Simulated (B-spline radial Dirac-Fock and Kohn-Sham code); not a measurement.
# Diagram lines of Ac²¹⁺

System: Ac²¹⁺ in the configuration [Xe] 4f14.

Level of theory: Dirac-Fock (average of configuration) total-energy differences with a finite nucleus, the Breit interaction including its frequency dependence, and self-energy and vacuum-polarisation corrections; a radial B-spline solver. A line energy is the difference of two single-hole energies; the list is a selection of electric-dipole transitions between resolved j subshells. Electron correlation is not included.

```
 line  energy (keV)  wavelength (Å)
 K-O3       106.660         0.11624
 K-O2       106.609         0.11630
 Kβ2'       105.851         0.11713
Kβ2''       105.658         0.11735
  Kβ1       102.843         0.12056
  Kβ3       102.102         0.12143
  Kα1        90.884         0.13642
  Kα2        87.671         0.14142
  Lγ4        19.758         0.62751
L1-O2        19.707         0.62915
  Lγ3        18.949         0.65431
L2-O1        18.870         0.65705
  Lγ2        18.756         0.66105
  Lγ1        18.430         0.67274
  Lγ5        17.831         0.69532
  Lβ3        15.941         0.77776
  Lβ1        15.721         0.78865
  Lβ7        15.657         0.79187
  Lβ2        15.253         0.81284
 Lβ15        15.217         0.81477
  Lβ4        15.200         0.81571
  Lβ6        14.619         0.84813
   Lη        14.085         0.88028
  Lα1        12.659         0.97939
  Lα2        12.508         0.99120
   Lℓ        10.872          1.1404
M1-O3        4.9045          2.5280
M1-O2        4.8528          2.5549
M2-O1        4.4395          2.7927
M1-N3        4.0950          3.0277
```

Values without a named source are computed, but for edge energies of neutral atoms, which are taken from tables.
